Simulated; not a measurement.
One change: `C=C[Te][SiH2]C` becomes `C=C[Te]C=C`.

PBE0-D4/def2-TZVP geometries, multiplicity 1. Each molecule was computed in one conformer, which needn't be the lowest.

Elements past krypton have def2 core potentials.

| property | `C=C[Te][SiH2]C` |
| --- | --- |
| LUMO energy (PBE0/def2-TZVPP) / eV | -0.54 |
| size of the dipole moment (PBE/def2-TZVPP) / D | 1.44 |
| HOMO–LUMO gap (PBE0/def2-TZVPP) / eV | 5.53 |
| HOMO–LUMO gap (PBE/def2-TZVPP) / eV | 3.70 |
| HOMO energy (B3LYP/def2-TZVPP) / eV | -5.86 |
| HOMO–LUMO gap (ωB97M-V/def2-TZVPP) / eV | 9.37 |

Q: Give the same properties after the change, and the shifts. (Estimate.)

A: the program gave:
| property | `C=C[Te]C=C` | shift |
| --- | --- | --- |
| LUMO energy (PBE0/def2-TZVPP) / eV | -0.62 | -0.08 |
| size of the dipole moment (PBE/def2-TZVPP) / D | 0.55 | -0.89 |
| HOMO–LUMO gap (PBE0/def2-TZVPP) / eV | 5.10 | -0.43 |
| HOMO–LUMO gap (PBE/def2-TZVPP) / eV | 3.37 | -0.33 |
| HOMO energy (B3LYP/def2-TZVPP) / eV | -5.53 | 0.33 |
| HOMO–LUMO gap (ωB97M-V/def2-TZVPP) / eV | 8.86 | -0.51 |

With PBE0 the HOMO rises by 0.35 eV and the LUMO falls by 0.08 eV, so the gap narrows by about 0.43 eV. PBE moves the HOMO by 0.27 eV and ωB97M-V by 0.43 eV. Dipoles are sizes alone; their direction can turn.

B3LYP here is the variant with VWN-RPA as its local correlation; programs differ in this.

Spin–orbit coupling is left out; it splits and shifts lone-pair levels of the heavy atoms by tenths of an eV.

Positive LUMOs are unbound, so they and the gaps depend on the basis.

Wall-clock times of runs on species here (11 to 13 atoms): PBE0-D4/def2-TZVPP single point (2 runs), 3.3 to 7.5 s each on 2 to 4 threads, plus one NVIDIA H100 GPU for one of the runs; PBE0-D4/def2-TZVP vibrational analysis (2 runs), 3.2 to 3.7 min each on 2 to 4 threads, plus one NVIDIA H100 GPU for one of the runs. They ran on AMD EPYC 7R13 or Arm Neoverse V1. The hosts and some GPUs were shared, so the times are rough. The program was a development build.
